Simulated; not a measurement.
ammonia borane (H6BN), singlet, geometry from GFN2-xTB; the program with HF/3-21G.

This input is right and runs as meant.

Input for the program:
Input:
```yaml
crystal:
  periodic: [false, false, false]
  atoms:
    - {symbol: B, position_ang: [-0.91491923, 0.11210003, -0.01661920]}
    - {symbol: N, position_ang: [0.73087909, -0.08955061, 0.01327617]}
    - {symbol: H, position_ang: [-1.31399349, -0.64168266, -0.84737361]}
    - {symbol: H, position_ang: [-1.09154966, 1.25500958, -0.29974635]}
    - {symbol: H, position_ang: [-1.29004994, -0.16052617, 1.07999077]}
    - {symbol: H, position_ang: [0.93390981, -1.05286399, 0.25124010]}
    - {symbol: H, position_ang: [1.12008257, 0.53455889, 0.70957279]}
    - {symbol: H, position_ang: [1.10004319, 0.13185843, -0.90352092]}
basis:
  gaussian:
    orbitals: 3-21G.json
hamiltonian:
  xc: hf
```
The basis file holds 3-21G in the JSON format of the Basis Set Exchange.

It converges to -82.16503 Eh.

Edit:
```diff
   xc: hf
+magnetization: {spin_polarized: true, initial_magnetization: 1}
```

Task: What happens when this is run?

Result: initial_magnetization was given the multiplicity, not the unpaired electrons. The program stops before any SCF cycle: `Error: a molecule whose nuclei and cores have a total charge of 18 cannot have a net charge of 0 together with 1 unpaired electrons`.

Edit:
```diff
   xc: hf
+total_charge: 1
```

Task: What happens when this is run?

Result: The charge was typed as 1. The run ends without an error, but with the wrong result: -81.79607 Eh against -82.16503 Eh for the correct input (231.5 kcal/mol). Signs: <S^2> 0.75 in place of 0.00.

Edit:
Input:
```diff
   atoms:
-    - {symbol: B, position_ang: [-0.91491923, 0.11210003, -0.01661920]}
-    - {symbol: N, position_ang: [0.73087909, -0.08955061, 0.01327617]}
-    - {symbol: H, position_ang: [-1.31399349, -0.64168266, -0.84737361]}
-    - {symbol: H, position_ang: [-1.09154966, 1.25500958, -0.29974635]}
-    - {symbol: H, position_ang: [-1.29004994, -0.16052617, 1.07999077]}
-    - {symbol: H, position_ang: [0.93390981, -1.05286399, 0.25124010]}
-    - {symbol: H, position_ang: [1.12008257, 0.53455889, 0.70957279]}
-    - {symbol: H, position_ang: [1.10004319, 0.13185843, -0.90352092]}
+    - {symbol: B, position_ang: [-1.72894677, 0.21183836, -0.03140574]}
+    - {symbol: N, position_ang: [1.38116131, -0.16922613, 0.02508833]}
+    - {symbol: H, position_ang: [-2.48308783, -1.21260449, -1.60130405]}
+    - {symbol: H, position_ang: [-2.06272991, 2.37162439, -0.56643851]}
+    - {symbol: H, position_ang: [-2.43784107, -0.30335050, 2.04088677]}
+    - {symbol: H, position_ang: [1.76483377, -1.98962459, 0.47477498]}
+    - {symbol: H, position_ang: [2.11664929, 1.01016990, 1.34089824]}
+    - {symbol: H, position_ang: [2.07878035, 0.24917632, -1.70740709]}
 basis:
```

Task: What does the program do after this edit?

Result: Coordinates in bohr were typed under position_ang. The run ends without an error, but with the wrong result: -81.16702 Eh against -82.16503 Eh for the correct input (626.3 kcal/mol).

Edit:
```diff
   atoms:
-    - {symbol: B, position_ang: [-0.91491923, 0.11210003, -0.01661920]}
+    - {symbol: B, position: [-0.91491923, 0.11210003, -0.01661920]}
```

Task: What happens when this is run?

Result: position was typed without its unit. The program stops before any SCF cycle: `Error: invalid value for 'crystal.atoms': an atom of a molecule in open space has symbol and position_ang alone`.
